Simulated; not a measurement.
Gas-phase electronic energies from the program, PBE0-D4/def2-TZVP geometries. CCSD(T)/CBS adds triple-zeta CCSD(T) − MP2 to the extrapolated MP2 energy (def2 sets, frozen cores). Each species was taken in one conformer, which may not be the lowest.

`CO[SiH](Cl)O[SiH3]` + `N=C(O)F` → `O/C(F)=N/[SiH3]` + `CO[SiH](O)Cl`  (ligand exchange at the Si–O bond)

```
             level  ΔE (eV)
SCS-MP2/def2-TZVPP     0.58
SCS-MP2/def2-QZVPP     0.59
```

(1) What does CCSD(T)/CBS give? (Best estimate.)

Largest T1 diagnostic among the species: 0.013.

Answers

(1) Computed: +0.57 eV. The listed levels differ from it by 0.01, 0.02 eV.

In def2-TZVPP, CCSD(T) changes the Hartree–Fock value by −0.09 eV (the triples alone add −0.02 eV) and MP2 changes it by −0.12 eV. The D4 term adds +0.03 eV with B3LYP and +0.02 eV with PBE0; it sums over pairs of atoms, weighted by their polarisabilities, and B3LYP, whose exchange is more repulsive, gets the larger term. From PBE to PBE0 (25 % exact exchange), in def2-TZVPP and without D4, ΔE moves by +0.05 eV.

B3LYP here is the variant with VWN-RPA as its local correlation; programs differ in this.

CCSD(T)/CBS has its own doubt, a few kJ/mol and more with outer-core shells, so smaller differences from it don't rank the levels.

Wall times of runs on species here (6 to 13 atoms): PBE0-D4/def2-TZVPP single point (4 runs), 1.2 to 11 s each on 2 threads, plus one NVIDIA H100 GPU for one of the runs; PBE0-D4/def2-TZVP vibrational analysis (2 runs), 36 s to 2.1 min each on 2 threads. They ran on various AMD EPYC and Arm Neoverse processors. The hosts and some GPUs were shared, so the times are rough. The program was a development build.
